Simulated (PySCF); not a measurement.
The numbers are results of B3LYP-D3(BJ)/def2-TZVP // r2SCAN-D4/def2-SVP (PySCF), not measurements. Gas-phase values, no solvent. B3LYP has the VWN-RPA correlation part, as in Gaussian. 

Reference species: [Ag(CO)(H)] (neutral, multiplicity 1).

```json
{
  "HOMO": "-6.72 eV",
  "HOMO–LUMO gap": "4.08 eV",
  "dipole_moment": "3.65 D"
}
```

Changed species: [Ag(CO)(CN)] (L = CO, X = CN; the reference has L = CO, X = H).

### Question
Predict the effect on the HOMO, HOMO–LUMO gap and dipole moment.

### Answer
the HOMO falls by 1.56 eV, to -8.28 eV; the HOMO–LUMO gap rises by 0.85 eV, to 4.93 eV; the dipole moment rises by 4.18 D, to 7.83 D.
